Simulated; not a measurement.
Calculated with an electronic-structure code (gas phase, PBE0-D4/def2-TZVP geometries, no zero-point term in ΔE). CCSD(T)/CBS is the MP2 limit (def2-TZVPP, def2-QZVPP) plus CCSD(T) − MP2 in def2-TZVPP, frozen cores. DFT in def2-TZVPP. Each species was taken in one conformer, which may not be the lowest.

Consider the ligand exchange at the Si–C bond: `NC(N)([SiH3])S` + `BNCC` → `BN([SiH3])CC` + `NC(N)S`.

| level | ΔE (kJ/mol) | difference from CCSD(T)/CBS |
| --- | --- | --- |
| PBE-D4 | -41.8 | 15.4 |
| ωB97X-V | -56.7 | 0.5 |
| ωB97M-V | -55.1 | 2.1 |
| PBE0 | -49.6 | 7.6 |
| HF/def2-TZVPP | -71.8 | -14.6 |
| MP2/def2-TZVPP | -59.9 | -2.7 |
| SCS-MP2/def2-TZVPP | -62.6 | -5.4 |
| HF/def2-QZVPP | -72.6 | -15.4 |
| SCS-MP2/def2-QZVPP | -61.9 | -4.7 |
| CCSD/CBS(def2) | -60.1 | -2.9 |
| CCSD(T)/CBS | -57.2 | 0 |

Largest T1 diagnostic among the species: 0.012.

From PBE to PBE0 (25 % exact exchange), in def2-TZVPP and without D4, ΔE moves by −7.2 kJ/mol. In def2-TZVPP, CCSD(T) changes the Hartree–Fock value by +12.9 kJ/mol (the triples alone add +2.9 kJ/mol) and MP2 changes it by +11.8 kJ/mol.

CCSD(T)/CBS has its own doubt, a few kJ/mol and more with outer-core shells, so smaller differences from it don't rank the levels.

Wall-clock times of runs on species here (10 to 15 atoms): PBE-D4/def2-TZVPP single point (4 runs), 3.3 to 6 s each; CCSD(T)/def2-TZVPP single point (4 runs), 1.8 to 24 min each. They ran on 2 to 4 threads of Arm Neoverse N1 or Arm Neoverse V1 (where recorded). Some hosts were shared, so the times are rough. The program was a development build.
